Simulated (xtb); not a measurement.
xtb input for Al(Cl)2(OH)(MeCN) (C2H4AlCl2NO), SMILES CC#N.[OH][Al]([Cl])[Cl] (of its parts, which are bonded in the computed structure), neutral, multiplicity 1, GFN2-xTB. 

```
$ xtb mol.xyz --gfn 2 --sp --chrg 0 --uhf 0 --json
$ cat mol.xyz
11

Al     0.62558107     0.21906615    -0.56918007
Cl     0.82987718     1.91072654     0.58368513
Cl     1.53219091    -1.50622564     0.09211099
O      0.45917110     0.41969097    -2.19399484
H      0.43276618     0.53480982    -3.12906598
C     -3.29297942    -0.91923060     1.39723595
C     -2.17006465    -0.54932226     0.60691569
N     -1.26887423    -0.25200748    -0.03406749
H     -3.32091034    -2.00399388     1.50170496
H     -4.21059684    -0.57472865     0.92064919
H     -3.20195512    -0.46262089     2.38304035
```

It prints:

```
[banner left out]
          |                Calculation Setup                |
           -------------------------------------------------



           -------------------------------------------------
          |                 G F N 2 - x T B                 |
           -------------------------------------------------

        Reference                      10.1021/acs.jctc.8b01176
      * Hamiltonian:
        H0-scaling (s, p, d)           1.850000    2.230000    2.230000
        zeta-weighting                 0.500000
      * Dispersion:
        s8                             2.700000
        a1                             0.520000
        a2                             5.000000
        s9                             5.000000
      * Repulsion:
        kExp                           1.500000    1.000000
        rExp                           1.000000
      * Coulomb:
        alpha                          2.000000
        third order                    shell-resolved
        anisotropic                    true
        a3                             3.000000
        a5                             4.000000
        cn-shift                       1.200000
        cn-exp                         4.000000
        max-rad                        5.000000


          ...................................................
          :                      SETUP                      :
          :.................................................:
          :  # basis functions                  50          :
          :  # atomic orbitals                  47          :
          :  # shells                           21          :
          :  # electrons                        40          :
          :  max. iterations                   250          :
          :  Hamiltonian                  GFN2-xTB          :
          :  restarted?                      false          :
          :  GBSA solvation                  false          :
          :  PC potential                    false          :
          :  electronic temp.          300.0000000     K    :
          :  accuracy                    1.0000000          :
          :  -> integral cutoff          0.2500000E+02      :
          :  -> integral neglect         0.1000000E-07      :
          :  -> SCF convergence          0.1000000E-05 Eh   :
          :  -> wf. convergence          0.1000000E-03 e    :
          :  Broyden damping             0.4000000          :
          :  net charge                          0          :
          :  unpaired electrons                  0          :
          ...................................................

 iter      E             dE          RMSdq      gap      omega  full diag
   1    -23.8176448 -0.238176E+02  0.752E+00    6.81       0.0  T
   2    -23.8876432 -0.699984E-01  0.539E+00    4.40       1.0  T
   3    -23.9034549 -0.158117E-01  0.356E+00    3.94       1.0  T
   4    -23.8936568  0.979804E-02  0.146E+00    2.91       1.0  T
   5    -23.9071674 -0.135106E-01  0.715E-01    3.14       1.0  T
   6    -23.9084475 -0.128009E-02  0.260E-01    3.16       1.0  T
   7    -23.9085049 -0.573915E-04  0.122E-01    3.16       1.0  T
   8    -23.9084865  0.183744E-04  0.672E-02    3.18       1.0  T
   9    -23.9085168 -0.302872E-04  0.341E-02    3.17       1.0  T
  10    -23.9085204 -0.360176E-05  0.139E-02    3.17       2.2  T
  11    -23.9085212 -0.801416E-06  0.690E-03    3.18       4.4  T
  12    -23.9085213 -0.906546E-07  0.269E-03    3.18      11.2  T
  13    -23.9085213 -0.722099E-08  0.776E-04    3.18      38.9  T
  14    -23.9085213 -0.171541E-08  0.326E-04    3.18      92.6  T

   *** convergence criteria satisfied after 14 iterations ***

         #    Occupation            Energy/Eh            Energy/eV
      -------------------------------------------------------------
         1        2.0000           -1.0135345             -27.5797
       ...           ...                  ...                  ...
        14        2.0000           -0.4485878             -12.2067
        15        2.0000           -0.4347420             -11.8299
        16        2.0000           -0.4102461             -11.1634
        17        2.0000           -0.4086314             -11.1194
        18        2.0000           -0.4047240             -11.0131
        19        2.0000           -0.4002076             -10.8902
        20        2.0000           -0.3938124             -10.7162 (HOMO)
        21                         -0.2770401              -7.5386 (LUMO)
        22                         -0.2761357              -7.5140
        23                         -0.1237343              -3.3670
        24                         -0.0320001              -0.8708
        25                         -0.0138647              -0.3773
       ...                                ...                  ...
        47                          1.1796308              32.0994
      -------------------------------------------------------------
                  HL-Gap            0.1167724 Eh            3.1775 eV
             Fermi-level           -0.3354262 Eh           -9.1274 eV

 SCC (total)                   0 d,  0 h,  0 min,  0.014 sec
 SCC setup                      ...        0 min,  0.000 sec (  0.728%)
 Dispersion                     ...        0 min,  0.000 sec (  0.399%)
 classical contributions        ...        0 min,  0.000 sec (  0.136%)
 integral evaluation            ...        0 min,  0.002 sec ( 16.405%)
 iterations                     ...        0 min,  0.007 sec ( 49.878%)
 molecular gradient             ...        0 min,  0.004 sec ( 31.544%)
 printout                       ...        0 min,  0.000 sec (  0.823%)

         :::::::::::::::::::::::::::::::::::::::::::::::::::::
         ::                     SUMMARY                     ::
         :::::::::::::::::::::::::::::::::::::::::::::::::::::
         :: total energy             -23.669514865275 Eh    ::
         :: gradient norm              0.000429445222 Eh/a0 ::
         :: HOMO-LUMO gap              3.177537719584 eV    ::
         ::.................................................::
         :: SCC energy               -23.908498456200 Eh    ::
         :: -> isotropic ES            0.099862037367 Eh    ::
         :: -> anisotropic ES         -0.001699602434 Eh    ::
         :: -> anisotropic XC          0.016105361094 Eh    ::
         :: -> dispersion             -0.007744679815 Eh    ::
         :: repulsion energy           0.238983590925 Eh    ::
         :: add. restraining           0.000000000000 Eh    ::
         :: total charge               0.000000000000 e     ::
         :::::::::::::::::::::::::::::::::::::::::::::::::::::

           -------------------------------------------------
          |                Property Printout                |
           -------------------------------------------------

    * Orbital Energies and Occupations

         #    Occupation            Energy/Eh            Energy/eV
      -------------------------------------------------------------
         1        2.0000           -1.0135345             -27.5797
       ...           ...                  ...                  ...
         8        2.0000           -0.5816021             -15.8262
         9        2.0000           -0.5628834             -15.3168
        10        2.0000           -0.5251859             -14.2910
        11        2.0000           -0.5243559             -14.2685
        12        2.0000           -0.5127322             -13.9522
        13        2.0000           -0.4491782             -12.2228
        14        2.0000           -0.4485878             -12.2067
        15        2.0000           -0.4347420             -11.8299
        16        2.0000           -0.4102461             -11.1634
        17        2.0000           -0.4086314             -11.1194
        18        2.0000           -0.4047240             -11.0131
        19        2.0000           -0.4002076             -10.8902
        20        2.0000           -0.3938124             -10.7162 (HOMO)
        21                         -0.2770401              -7.5386 (LUMO)
        22                         -0.2761357              -7.5140
        23                         -0.1237343              -3.3670
        24                         -0.0320001              -0.8708
        25                         -0.0138647              -0.3773
        26                          0.0159132               0.4330
        27                          0.0375232               1.0211
        28                          0.0506673               1.3787
        29                          0.0597389               1.6256
        30                          0.0606394               1.6501
        31                          0.0624434               1.6992
       ...                                ...                  ...
        47                          1.1796308              32.0994
      -------------------------------------------------------------
                  HL-Gap            0.1167724 Eh            3.1775 eV
             Fermi-level           -0.3354262 Eh           -9.1274 eV

     #   Z          covCN         q      C6AA      α(0)
     1  13 Al       3.036     0.360    93.556    19.711
     2  17 Cl       0.769    -0.258   107.164    15.835
     3  17 Cl       0.769    -0.259   107.211    15.839
     4   8 O        1.542    -0.474    22.413     6.387
     5   1 H        0.807     0.301     0.718     1.331
     6   6 C        3.754    -0.115    22.757     6.802
     7   6 C        1.894     0.150    27.474     8.465
     8   7 N        1.671    -0.062    23.009     7.083
     9   1 H        0.925     0.119     1.622     1.992
    10   1 H        0.925     0.116     1.643     2.004
    11   1 H        0.924     0.121     1.607     1.982

 Mol. C6AA /au·bohr⁶  :       2924.785253
 Mol. C8AA /au·bohr⁸  :     114421.925735
 Mol. α(0) /au        :         87.431770


Wiberg/Mayer (AO) data.
largest (>0.10) Wiberg bond orders for each atom

 ---------------------------------------------------------------------------
     #   Z sym  total        # sym  WBO       # sym  WBO       # sym  WBO
 ---------------------------------------------------------------------------
     1  13 Al   4.161 --     4 O    1.307     2 Cl   1.136     3 Cl   1.133
                             8 N    0.528
     2  17 Cl   1.291 --     1 Al   1.136
     3  17 Cl   1.289 --     1 Al   1.133
     4   8 O    2.273 --     1 Al   1.307     5 H    0.872
     5   1 H    0.909 --     4 O    0.872
     6   6 C    3.981 --     7 C    1.108    10 H    0.934     9 H    0.933
                            11 H    0.931
     7   6 C    3.937 --     8 N    2.707     6 C    1.108
     8   7 N    3.460 --     7 C    2.707     1 Al   0.528
     9   1 H    0.985 --     6 C    0.933
    10   1 H    0.985 --     6 C    0.934
    11   1 H    0.985 --     6 C    0.931
 ---------------------------------------------------------------------------

Topologies differ in total number of bonds
Writing topology from bond orders to xtbtopo.mol

molecular dipole:
                 x           y           z       tot (Debye)
 q only:       -3.049      -0.724       0.424
   full:       -3.151      -0.734       0.313       8.263
molecular quadrupole (traceless):
                xx          xy          yy          xz          yz          zz
 q only:       10.745       6.859     -12.336      -9.951      -4.390       1.591
  q+dip:       12.254       8.077     -14.862     -11.794      -5.342       2.608
   full:       12.513       7.983     -14.719     -11.277      -5.129       2.206


           -------------------------------------------------
          | TOTAL ENERGY              -23.669514865275 Eh   |
Note: The following floating-point exceptions are signalling: IEEE_UNDERFLOW_FLAG IEEE_DENORMAL
normal termination of xtb
          | GRADIENT NORM               0.000429445222 Eh/α |
          | HOMO-LUMO GAP               3.177537719584 eV   |
           -------------------------------------------------

------------------------------------------------------------------------
------------------------------------------------------------------------
 total:
 SCF:
```

The calculation finished and met its thresholds.
